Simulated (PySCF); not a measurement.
Electron correlation in Np⁸³⁺ (neptunium, charge +83)

Starting occupation: [Ne]. Calculation: PySCF 2.14, in an uncontracted even-tempered set (16 s from 20 bohr⁻², ratio 2.6; 14 p from 25 bohr⁻², ratio 2.6; 6 d from 26 bohr⁻², ratio 2.8; 3 f from 530 bohr⁻², ratio 2.8); X2C-1e with screened-nucleus spin-orbit coupling, Gaussian nucleus. Frozen: 1s2; 8 electrons correlated; the 48 highest virtual spinors left out.

MP2 pair energies summed by pair of shells (mhartree):

```
       pair   energy  share (%)
2p1/2-2p3/2  -113.71       32.2
2p3/2-2p3/2  -104.63       29.6
2p3/2-2s1/2   -57.01       16.1
2p1/2-2s1/2   -34.02        9.6
2p1/2-2p1/2   -27.78        7.9
2s1/2-2s1/2   -16.15        4.6
```

Total MP2 correlation energy: -353.29 mhartree.

The virtual space was cut to 52 spinors, which keep -290.45 of the -353.29 mhartree of MP2 correlation.

| level | correlation energy (mhartree) |
| --- | --- |
| CCSD | -291.07 |
| (T) | -0.01 |
| CCSD(T) | -291.08 |

Diagnostics: T1 = 1.2e-05, largest double amplitude 0.001.

Is a single reference adequate?

Yes: T1 lies below 0.03 and no double amplitude reaches 0.07.

The coupled-cluster values are those of the cut space; adding the MP2 remainder, -62.84 mhartree, estimates the full space.

At this charge the one-electron X2C treatment keeps the bare 1/r₁₂, with no two-electron picture change or Breit term. The effect here is smaller than on the frozen 1s shell.
